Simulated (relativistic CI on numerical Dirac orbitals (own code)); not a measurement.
Electric-dipole transitions in Md¹⁶⁺

Computed by Dirac-Coulomb-Breit CI, orbitals from a KLI potential per configuration, a model potential for QED, unscaled Slater integrals (own radial code, finite nucleus).

Configurations in the expansion (outside the closed core [Xe] 4f14 5d10): 5f⁵6s², 5f⁴6s²6p, 5f⁵6s6p, 5f⁷, 5f⁶6s, 5f⁴6s²6d, 5f³6s²6p7s, 5f⁴6s²7s, 5f⁴6s²8s, 5f⁴6s7s², 5f³6s²7s², 5f²6s²6p7s², 5f³6s6p7s², 5f²6s²6d7s², 5f²6s²7s²8s. Double excitations out of closed p, d and f shells are left out; levels of such configurations are missing from the list, as are those of other unlisted configurations, and high levels can miss mixing partners.

| λ vac (Å) | Lower | Upper | A (s⁻¹) | E lower (cm⁻¹) | E upper (cm⁻¹) |
| --- | --- | --- | --- | --- | --- |
| 477.67 | 5f⁴6s²6p ⁴G°5/2 [4] | 5f⁵6s6p ⁸I5/2 [398] | 8.96e+07 | 18929.7 | 228277.7 |
| 505.82 | 5f⁵6s² ⁶H°5/2 [8] | 5f⁵6s6p ⁸I5/2 [398] | 1.32e+08 | 30579.0 | 228277.7 |
| 518.02 | 5f⁴6s²6p ⁴H°7/2 [11] | 5f⁵6s6p ⁸I5/2 [398] | 9.27e+06 | 35236.4 | 228277.7 |
| 524.61 | 5f⁵6s² ⁶H°7/2 [12] | 5f⁵6s6p ⁸I5/2 [398] | 3.74e+07 | 37659.2 | 228277.7 |
| 525.60 | 5f⁴6s²6p ⁴G°5/2 [14] | 5f⁵6s6p ⁸I5/2 [398] | 2.74e+07 | 38019.3 | 228277.7 |
| 530.41 | 5f⁴6s²6p ⁴P°5/2 [15] | 5f⁵6s6p ⁸I5/2 [398] | 1.59e+06 | 39743.2 | 228277.7 |
| 545.78 | 5f⁵6s² ⁶F°3/2 [20] | 5f⁵6s6p ⁸I5/2 [398] | 6.80e+05 | 45054.3 | 228277.7 |
| 547.21 | 5f⁵6s² ⁶H°5/2 [21] | 5f⁵6s6p ⁸I5/2 [398] | 6.54e+07 | 45532.6 | 228277.7 |
| 551.47 | 5f⁴6s²6p ⁶G°7/2 [22] | 5f⁵6s6p ⁸I5/2 [398] | 1.03e+07 | 46945.7 | 228277.7 |
| 566.32 | 5f⁵6s² ⁶H°7/2 [27] | 5f⁵6s6p ⁸I5/2 [398] | 2.82e+07 | 51698.1 | 228277.7 |
| 566.73 | 5f⁴6s²6p ⁴F°5/2 [28] | 5f⁵6s6p ⁸I5/2 [398] | 1.35e+07 | 51828.1 | 228277.7 |
| 582.84 | 5f⁵6s² ⁶F°7/2 [33] | 5f⁵6s6p ⁸I5/2 [398] | 7.97e+05 | 56703.0 | 228277.7 |
| 587.41 | 5f⁴6s²6p ⁶F°7/2 [36] | 5f⁵6s6p ⁸I5/2 [398] | 2.18e+06 | 58040.0 | 228277.7 |
| 591.42 | 5f⁴6s²6p ²F°5/2 [37] | 5f⁵6s6p ⁸I5/2 [398] | 5.00e+06 | 59194.5 | 228277.7 |
| 604.23 | 5f⁴6s²6p ⁴F°5/2 [46] | 5f⁵6s6p ⁸I5/2 [398] | 1.10e+06 | 62777.1 | 228277.7 |
| 605.98 | 5f⁴6s²6p ⁴H°7/2 [48] | 5f⁵6s6p ⁸I5/2 [398] | 1.17e+06 | 63255.7 | 228277.7 |
| 626.79 | 5f⁵6s² ²F°5/2 [57] | 5f⁵6s6p ⁸I5/2 [398] | 8.01e+04 | 68735.3 | 228277.7 |
| 649.34 | 5f⁴6s²6p ²G°7/2 [70] | 5f⁵6s6p ⁸I5/2 [398] | 2.27e+05 | 74275.7 | 228277.7 |
| 653.59 | 5f⁵6s² ⁶F°7/2 [73] | 5f⁵6s6p ⁸I5/2 [398] | 6.37e+05 | 75275.8 | 228277.7 |
| 685.70 | 5f⁵6s² ⁴H°7/2 [90] | 5f⁵6s6p ⁸I5/2 [398] | 8.51e+04 | 82442.3 | 228277.7 |

Terms are leading LS components. Brackets give the number of a level in order of energy, since labels repeat. The list gives strong lines, with weight on those to low levels, without lines whose two gauges differ by over a factor of 2.5, among the lowest 400 of 6811 levels, so that lines to higher ones, which can be the strongest, are missing. Levels whose partners in the same complex of configurations lie outside the list can be far off, and so can their lines. Rates are taken at the computed energies, electric ones in the length gauge.

At this charge transitions that keep the count of f electrons are usually good to a few per cent. Terms inside the open d or f shell come out 10 to 20 % too wide with unscaled integrals. Levels that differ in their count of f electrons can be misplaced by several ten thousand cm⁻¹, since the correlation energy of f electrons is missing or only estimated; rates across such gaps can be off by orders of magnitude. The computed lowest level isn't the tabulated ground level, which NIST ASD gives as 5f5 °; for such ions that label comes from theory and may be the wrong one.

Question: From the table, what is the radiative lifetime of 5f⁵6s6p ⁸I5/2?

Answer: The listed rates from this level add up to about 4.26e+08 s⁻¹, 99 % of its decay; with all channels τ = 2.33e-09 s.

LS names give the leading component of a level, which can be under half, so a name can repeat, a term be missing and a line seem to break the LS rules.

The calculation behind this took 7 s of wall time on one thread of AMD EPYC 7R43 (Zen 3). The host was shared with other jobs, which can slow a run.
